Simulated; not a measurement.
# Molecular dynamics of LiH16ClO8

The input (input.yaml):

```yaml
accuracy: low
crystal:
  lattice:
    - [7.173877, 0.0, 0.0]
    - [0.0, 7.173877, 0.0]
    - [0.0, 0.0, 7.173877]
  atoms:
    - { symbol: O, position: [0.71780593, 0.35695976, 0.30690687] }
    - { symbol: H, position: [0.67456758, 0.48485921, 0.27724238] }
    - { symbol: H, position: [0.63882594, 0.27554127, 0.22878126] }
    - { symbol: O, position: [0.49353509, 0.76310095, 0.89360816] }
    - { symbol: H, position: [0.55296755, 0.80332977, 0.7759783] }
    - { symbol: H, position: [0.38367937, 0.695296, 0.84656713] }
    - { symbol: O, position: [0.12348232, 0.37843835, 0.94059449] }
    - { symbol: H, position: [0.04067227, 0.46472401, 0.87162857] }
    - { symbol: H, position: [0.20661382, 0.32235627, 0.84638107] }
    - { symbol: O, position: [0.45353194, 0.13486711, 0.09229489] }
    - { symbol: H, position: [0.46178011, 0.18328404, -0.03740622] }
    - { symbol: H, position: [0.4549051, -0.00088925, 0.06882674] }
    - { symbol: O, position: [0.83323418, 0.79897106, 0.23350099] }
    - { symbol: H, position: [0.95384126, 0.74342281, 0.27251433] }
    - { symbol: H, position: [0.81485348, 0.7520169, 0.10670754] }
    - { symbol: O, position: [0.5166776, 0.93075078, 0.51807743] }
    - { symbol: H, position: [0.42701174, 0.84220052, 0.46207484] }
    - { symbol: H, position: [0.61476864, 0.94499861, 0.41971885] }
    - { symbol: O, position: [0.40864694, 0.2440647, 0.71737683] }
    - { symbol: H, position: [0.46132916, 0.3471956, 0.64607345] }
    - { symbol: H, position: [0.43679816, 0.13230272, 0.63965865] }
    - { symbol: O, position: [0.91166577, 0.62329672, 0.72616687] }
    - { symbol: H, position: [0.9870316, 0.73351862, 0.69840807] }
    - { symbol: H, position: [0.91990288, 0.55798135, 0.60634382] }
    - { symbol: Li, position: [0.17679654, 0.37671267, 0.19230864] }
    - { symbol: Cl, position: [0.22745934, 0.60720024, 0.39869983] }
basis:
  ecutwfc: 420.0
kpoints:
  mp_grid: { grid: [1, 1, 1] }
hamiltonian:
  xc: pbe
  dispersion: d3bj
scf:
  occupations: { method: fermi_dirac, width: 0.05 }
  lower_state_search: "off"
md:
  timestep: 0.5
  n_steps: 300
  ensemble: nvt_langevin
  temperature: 250.0
  initial_velocities: maxwell_boltzmann
  seed: 912367
  friction: 0.02
```

Launched with:

```bash
$ dft run input.yaml --threads 1 --pin off --max-ram 3072MiB --backend cpu --events-out ev --progress --plain --runs-dir out
```

It starts from a partly relaxed structure (largest force component 0.83 eV/Å).

Output, in part (step lines):

```
md step     0: t =     0.00 fs  T =   240.4 K  F+E_penalty+E_count = -6085.00983338 eV  E_kin = 0.807875 eV  (8 SCF iters)
md step     1: t =     0.50 fs  T =   233.8 K  F+E_penalty+E_count = -6084.97993260 eV  E_kin = 0.785635 eV  (7 SCF iters)
md step     2: t =     1.00 fs  T =   221.0 K  F+E_penalty+E_count = -6084.91400212 eV  E_kin = 0.742895 eV  (7 SCF iters)
md step     3: t =     1.50 fs  T =   197.4 K  F+E_penalty+E_count = -6084.83077967 eV  E_kin = 0.663460 eV  (7 SCF iters)
md step     4: t =     2.00 fs  T =   172.7 K  F+E_penalty+E_count = -6084.76126439 eV  E_kin = 0.580308 eV  (7 SCF iters)
md step     5: t =     2.50 fs  T =   156.9 K  F+E_penalty+E_count = -6084.72767939 eV  E_kin = 0.527250 eV  (5 SCF iters)
md step     6: t =     3.00 fs  T =   178.7 K  F+E_penalty+E_count = -6084.73274210 eV  E_kin = 0.600421 eV  (5 SCF iters)
md step     7: t =     3.50 fs  T =   191.2 K  F+E_penalty+E_count = -6084.77008640 eV  E_kin = 0.642738 eV  (6 SCF iters)
[... lines left out ...]
md step   300: t =   150.00 fs  T =   292.9 K  F+E_penalty+E_count = -6084.74227187 eV  E_kin = 0.984317 eV  (7 SCF iters)
```

The steps, from the saved trajectory:

| time (fs) | T (K) | potential energy less start (eV) |
| --- | --- | --- |
| 0.0 | 240 | 0.000 |
| 5.0 | 212 | 0.186 |
| 10.0 | 224 | 0.255 |
| 15.0 | 181 | 0.448 |
| 20.0 | 240 | 0.274 |
| 25.0 | 221 | 0.348 |
| 30.0 | 256 | 0.228 |
| 35.0 | 214 | 0.361 |
| 40.0 | 244 | 0.302 |
| 45.0 | 217 | 0.363 |
| 50.0 | 275 | 0.271 |
| 55.0 | 271 | 0.248 |
| 60.0 | 311 | 0.163 |
| 65.0 | 294 | 0.333 |
| 70.0 | 299 | 0.267 |
| 75.0 | 253 | 0.357 |
| 80.0 | 337 | 0.137 |
| 85.0 | 294 | 0.402 |
| 90.0 | 294 | 0.273 |
| 95.0 | 212 | 0.448 |
| 100.0 | 269 | 0.214 |
| 105.0 | 244 | 0.260 |
| 110.0 | 298 | 0.009 |
| 115.0 | 220 | 0.132 |
| 120.0 | 256 | 0.159 |
| 125.0 | 213 | 0.304 |
| 130.0 | 226 | 0.248 |
| 135.0 | 260 | 0.251 |
| 140.0 | 263 | 0.265 |
| 145.0 | 297 | 0.311 |
| 150.0 | 293 | 0.268 |

All steps were run. A run of 0.15 ps of so small a system gives no equilibrium averages. Limits of this set-up: coarse k mesh, low accuracy level.

Mean squared displacements from the first frame to the last, about the centre of mass: O 0.15 Å², H 0.57 Å², Li 0.13 Å², Cl 0.11 Å².

Last frame:

```xyz
26
Lattice="7.1739 0.0000 0.0000 0.0000 7.1739 0.0000 0.0000 0.0000 7.1739" Properties=species:S:1:pos:R:3
O 5.462 2.598 1.977
H 5.847 3.437 1.765
H 4.734 2.475 1.401
O 3.671 5.235 6.689
H 3.456 5.502 5.755
H 2.841 4.782 6.895
O 1.064 2.597 6.448
H 0.341 3.113 5.996
H 1.611 2.143 5.695
O 2.923 1.163 0.959
H 3.172 0.631 0.167
H 3.190 0.631 1.725
O 5.745 5.806 1.719
H 6.648 5.481 1.909
H 5.488 5.535 0.853
O 3.692 6.453 3.461
H 3.322 5.617 3.117
H 4.492 6.588 2.896
O 2.891 1.466 4.794
H 3.300 2.322 4.434
H 3.099 0.647 4.267
O 6.721 4.771 5.326
H 7.169 4.857 4.463
H 5.766 4.912 5.032
Li 1.393 2.469 0.998
Cl 1.384 4.285 2.496
```

Time of the run: 6.7 min on 1 thread of Arm Neoverse V2, on a shared host, peak memory 0.45 GiB.
